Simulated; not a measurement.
Search for a first-order saddle point of CH₈AlFO, singlet.

Input (in.yaml):

```yaml
crystal:
  periodic: [false, false, false]
  atoms:
    - {symbol: Al, position_ang: [-0.700004, -1.105612, 0.134714]}
    - {symbol: C, position_ang: [0.957605, -0.065482, 0.837789]}
    - {symbol: H, position_ang: [-0.315103, -1.766746, -1.277573]}
    - {symbol: H, position_ang: [-1.248092, -1.943066, 1.370098]}
    - {symbol: H, position_ang: [-1.104704, 1.096518, -0.789355]}
    - {symbol: F, position_ang: [-1.890607, 0.190541, -0.292728]}
    - {symbol: H, position_ang: [0.386303, 0.883147, -0.333951]}
    - {symbol: O, position_ang: [-0.147946, 1.554535, -1.007760]}
    - {symbol: H, position_ang: [0.729153, 0.365155, 1.826383]}
    - {symbol: H, position_ang: [1.448745, -1.041180, 1.022038]}
    - {symbol: H, position_ang: [1.792065, 0.531223, 0.421610]}
    - {symbol: H, position_ang: [0.092585, 1.300867, -1.911166]}
basis:
  gaussian: {orbitals: def2-TZVP}
hamiltonian: {xc: pbe0, dispersion: d4}
saddle:
  f_tol: 0.01
  max_steps: 50
  order_check: false
  mode_guess:
    - [-0.1879, -0.0076, -0.0746]
    - [0.0015, 0.2362, -0.1387]
    - [0.0489, -0.0145, 0.0085]
    - [0.0925, -0.0055, 0.0480]
    - [0.2214, 0.2883, -0.1701]
    - [-0.1233, -0.2067, 0.0913]
    - [-0.0092, -0.5218, 0.4088]
    - [0.0452, -0.0468, 0.0535]
    - [-0.0259, 0.0945, -0.0845]
    - [-0.2197, 0.0922, -0.2572]
    - [0.1948, 0.0967, 0.0848]
    - [-0.0383, -0.0051, 0.0303]
```

An equivalent command:

```bash
dft run in.yaml --threads 4 --pin off --events-out ev --progress --plain
```

Output of the program:

```
Functional definition: PBE0
  name "PBE0"
  cite "Adamo & Barone, J. Chem. Phys. 110, 6158 (1999) doi:10.1063/1.478522"
  cite "Perdew, Burke & Ernzerhof, Phys. Rev. Lett. 77, 3865 (1996) doi:10.1103/PhysRevLett.77.3865"
  parent pbe
  parameter a = 0.25
  parameter kappa = 0.804
  parameter beta = 0.06672455060314922
  exchange = (1 - a)*pbe_x(kappa = kappa, mu = beta*pi^2/3) + a*exact_x
  correlation = pbe_c(beta = beta)
1118 factors; their error is unknown
mean field evaluation 1: about -12514.5272 eV, gradient 6.5e1 eV
mean field evaluation 2: about -12511.3292 eV, gradient 7.5e1 eV
mean field evaluation 4: about -12522.2202 eV, gradient 3.1e0 eV
mean field evaluation 8: about -12522.2350 eV, gradient 5.7e-2 eV
mean field evaluation 16: about -12522.2539 eV, gradient 1.1e-5 eV
mean field -12522.25388360 eV, -460.1843423339 hartree, gradient 1.1e-5 eV, S^2 0.000000; 0 other end points of the search recorded, 0 dependent functions left out
the calculation of the forces begins
reference -12522.25391728 eV, -460.1843435713 hartree; 22, 22 occupied and 156, 156 virtual orbitals, 1118 factors
these checks for a lower state are left out or cut short: stability, starts, cluster_reference, orbital_swaps, neighbouring_geometries, increment
1118 factors; their error is unknown
mean field -12522.25479847 eV, -460.1843759544 hartree, gradient 1.3e-6 eV, S^2 0.000000; 0 other end points of the search recorded, 0 dependent functions left out
the calculation of the forces begins
reference -12522.25483213 eV, -460.1843771915 hartree; 22, 22 occupied and 156, 156 virtual orbitals, 1118 factors
these checks for a lower state are left out or cut short: stability, starts, cluster_reference, orbital_swaps, neighbouring_geometries, increment
1118 factors; their error is unknown
mean field -12522.25314982 eV, -460.1843153677 hartree, gradient 1.3e-6 eV, S^2 0.000000; 0 other end points of the search recorded, 0 dependent functions left out
the calculation of the forces begins
reference -12522.25318350 eV, -460.1843166056 hartree; 22, 22 occupied and 156, 156 virtual orbitals, 1118 factors
saddle step   1: F+E_penalty+E_count = -12522.40843067 eV  max|allowed force component| = 2.754e-1 eV/Å  curvature = -2.2771 eV/Å²  mode residual = 1.09e0 eV/Å²  Δτ_max = 0.0000 Å  (1 rotations, 3 force calls, 69 SCF iters)  cluster: 3 rotations left out, max|force component along them| = 4.601e-8 eV/Å
saddle step   2: F+E_penalty+E_count = -12522.41356921 eV  max|allowed force component| = 1.161e-1 eV/Å  curvature = -2.5031 eV/Å²  mode residual = 6.83e-1 eV/Å²  Δτ_max = 0.0175 Å  (1 rotations, 3 force calls, 73 SCF iters)  cluster: 3 rotations left out, max|force component along them| = 3.387e-8 eV/Å
saddle step   3: F+E_penalty+E_count = -12522.41490354 eV  max|allowed force component| = 5.039e-2 eV/Å  curvature = -2.3707 eV/Å²  mode residual = 8.34e-1 eV/Å²  Δτ_max = 0.0097 Å  (1 rotations, 3 force calls, 73 SCF iters)  cluster: 3 rotations left out, max|force component along them| = 3.290e-8 eV/Å
saddle step   4: F+E_penalty+E_count = -12522.41548236 eV  max|allowed force component| = 5.159e-2 eV/Å  curvature = -2.2312 eV/Å²  mode residual = 7.16e-1 eV/Å²  Δτ_max = 0.0102 Å  (1 rotations, 3 force calls, 73 SCF iters)  cluster: 3 rotations left out, max|force component along them| = 3.429e-8 eV/Å
saddle step   5: F+E_penalty+E_count = -12522.41563801 eV  max|allowed force component| = 2.203e-2 eV/Å  curvature = -2.1909 eV/Å²  mode residual = 6.51e-1 eV/Å²  Δτ_max = 0.0052 Å  (1 rotations, 3 force calls, 73 SCF iters)  cluster: 3 rotations left out, max|force component along them| = 3.432e-8 eV/Å
saddle step   6: F+E_penalty+E_count = -12522.41573767 eV  max|allowed force component| = 2.060e-2 eV/Å  curvature = -2.1910 eV/Å²  mode residual = 5.42e-1 eV/Å²  Δτ_max = 0.0034 Å  (1 rotations, 3 force calls, 72 SCF iters)  cluster: 3 rotations left out, max|force component along them| = 3.447e-8 eV/Å
saddle step   7: F+E_penalty+E_count = -12522.41580921 eV  max|allowed force component| = 2.243e-2 eV/Å  curvature = -2.1904 eV/Å²  mode residual = 5.09e-1 eV/Å²  Δτ_max = 0.0028 Å  (1 rotations, 3 force calls, 73 SCF iters)  cluster: 3 rotations left out, max|force component along them| = 3.474e-8 eV/Å
saddle step   8: F+E_penalty+E_count = -12522.41596058 eV  max|allowed force component| = 2.354e-2 eV/Å  curvature = -2.1636 eV/Å²  mode residual = 4.75e-1 eV/Å²  Δτ_max = 0.0093 Å  (1 rotations, 3 force calls, 72 SCF iters)  cluster: 3 rotations left out, max|force component along them| = 3.514e-8 eV/Å
saddle step   9: F+E_penalty+E_count = -12522.41609202 eV  max|allowed force component| = 2.742e-2 eV/Å  curvature = -2.1237 eV/Å²  mode residual = 4.53e-1 eV/Å²  Δτ_max = 0.0139 Å  (1 rotations, 3 force calls, 72 SCF iters)  cluster: 3 rotations left out, max|force component along them| = 3.500e-8 eV/Å
saddle step  10: F+E_penalty+E_count = -12522.41622720 eV  max|allowed force component| = 1.617e-2 eV/Å  curvature = -2.1134 eV/Å²  mode residual = 4.28e-1 eV/Å²  Δτ_max = 0.0051 Å  (1 rotations, 3 force calls, 73 SCF iters)  cluster: 3 rotations left out, max|force component along them| = 3.487e-8 eV/Å
saddle step  11: F+E_penalty+E_count = -12522.41632501 eV  max|allowed force component| = 1.305e-2 eV/Å  curvature = -2.1127 eV/Å²  mode residual = 3.77e-1 eV/Å²  Δτ_max = 0.0069 Å  (1 rotations, 3 force calls, 73 SCF iters)  cluster: 3 rotations left out, max|force component along them| = 3.431e-8 eV/Å
saddle step  12: F+E_penalty+E_count = -12522.41638699 eV  max|allowed force component| = 1.233e-2 eV/Å  curvature = -2.1180 eV/Å²  mode residual = 3.45e-1 eV/Å²  Δτ_max = 0.0067 Å  (1 rotations, 3 force calls, 73 SCF iters)  cluster: 3 rotations left out, max|force component along them| = 3.406e-8 eV/Å
saddle step  13: F+E_penalty+E_count = -12522.41645369 eV  max|allowed force component| = 1.920e-2 eV/Å  curvature = -2.1662 eV/Å²  mode residual = 3.14e-1 eV/Å²  Δτ_max = 0.0137 Å  (1 rotations, 3 force calls, 72 SCF iters)  cluster: 3 rotations left out, max|force component along them| = 3.373e-8 eV/Å
saddle step  14: F+E_penalty+E_count = -12522.41646820 eV  max|allowed force component| = 1.194e-2 eV/Å  curvature = -2.1783 eV/Å²  mode residual = 2.83e-1 eV/Å²  Δτ_max = 0.0149 Å  (1 rotations, 3 force calls, 72 SCF iters)  cluster: 3 rotations left out, max|force component along them| = 3.326e-8 eV/Å
saddle step  15: F+E_penalty+E_count = -12522.41650404 eV  max|allowed force component| = 5.223e-3 eV/Å  curvature = -2.1939 eV/Å²  mode residual = 2.84e-1 eV/Å²  Δτ_max = 0.0045 Å  (1 rotations, 9 force calls, 199 SCF iters)  cluster: 3 rotations left out, max|force component along them| = 3.410e-8 eV/Å
saddle step  16: F+E_penalty+E_count = -12522.41654718 eV  max|allowed force component| = 4.980e-3 eV/Å  curvature = -2.2114 eV/Å²  mode residual = 2.29e-1 eV/Å²  Δτ_max = 0.0113 Å  (1 rotations, 17 force calls, 367 SCF iters)  cluster: 3 rotations left out, max|force component along them| = 3.433e-8 eV/Å
saddle step  17: F+E_penalty+E_count = -12522.41657020 eV  max|allowed force component| = 5.192e-3 eV/Å  curvature = -2.1343 eV/Å² (error put at 0.0020; -2.1362 at half of saddle.amplitude)  mode residual = 2.88e-1 eV/Å²  Δτ_max = 0.0169 Å  (1 rotations, 9 force calls, 199 SCF iters)  cluster: 3 rotations left out, max|force component along them| = 3.434e-8 eV/Å
Total energy: -12522.41660401 eV, -460.1903221986 hartree
Atom 0 at    -0.690178    -1.113420     0.142978 Å, force    -0.000048     0.000288    -0.000006 eV/Å
Atom 1 at     0.962080    -0.072038     0.839797 Å, force    -0.000212    -0.000190    -0.000772 eV/Å
Atom 2 at    -0.310234    -1.770164    -1.267614 Å, force     0.000091     0.000006     0.000134 eV/Å
Atom 3 at    -1.259919    -1.961483     1.356128 Å, force     0.000115     0.000028    -0.000121 eV/Å
Atom 4 at    -1.112562     1.068319    -0.791158 Å, force     0.001379     0.000068    -0.000339 eV/Å
Atom 5 at    -1.885380     0.168158    -0.288709 Å, force     0.000765     0.000823    -0.000266 eV/Å
Atom 6 at     0.391722     0.884995    -0.351972 Å, force     0.000326     0.000104    -0.000161 eV/Å
Atom 7 at    -0.162258     1.559773    -0.994045 Å, force    -0.000623    -0.001699    -0.004029 eV/Å
Atom 8 at     0.745062     0.425400     1.788731 Å, force     0.000075    -0.000675     0.000043 eV/Å
Atom 9 at     1.419142    -1.041372     1.089078 Å, force    -0.000200     0.000978     0.000445 eV/Å
Atom 10 at     1.809134     0.462643     0.386488 Å, force    -0.000161    -0.000295    -0.000118 eV/Å
Atom 11 at     0.093390     1.389089    -1.909603 Å, force    -0.001506     0.000563     0.005191 eV/Å
Dipole moment:     0.460493     0.650616    -0.428520 e Å

[the SCF lines of later steps are left out]
```

Hardware: 4 CPU threads, shared host. Wall time about 2.4 min.
